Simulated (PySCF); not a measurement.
## Nuclear repulsion and electron count by hand

System: CrFO$_{2}$ (SMILES [O]=[Cr+](=[O])[F]), charge +1, singlet, at a GFN2-xTB geometry (such geometries of metal compounds can be far from the true shape) (the multiplicity is a formal guess). Level: REVPBE/6-31G* run with PySCF. Sums are taken with unrounded values, so a last digit can differ.

Coordinates (Å):

```
atom         x         y         z
----  --------  --------  --------
Cr1    0.12143   0.18906   0.16460
O2     1.30090  -0.48117  -0.58008
O3    -0.53573  -0.80739   1.14955
F4    -1.00395   0.64124  -0.94512
```

**Question.** Work out the nuclear repulsion energy and the numbers of alpha and beta electrons.

**Answer.** In atomic units each pair adds Z_i Z_j / r_ij, with r in bohr (1 bohr = 0.529177 Å).
| pair | r (Å) | r (bohr) | Z_i Z_j | term (Eh) |
|---|---|---|---|---|
| Cr1-O2 | 1.5475 | 2.9244 | 192 | 65.6536 |
| Cr1-O3 | 1.5475 | 2.9244 | 192 | 65.6536 |
| Cr1-F4 | 1.6439 | 3.1065 | 216 | 69.5309 |
| O2-O3 | 2.5439 | 4.8072 | 64 | 13.3133 |
| O2-F4 | 2.5895 | 4.8934 | 72 | 14.7137 |
| O3-F4 | 2.5895 | 4.8934 | 72 | 14.7137 |
The sum is 243.5789 Eh; PySCF gives 243.5789 Eh. The atomic numbers add up to 49, so at charge +1 there are 48 electrons; multiplicity 1 means 0 unpaired, so 24 alpha and 24 beta.
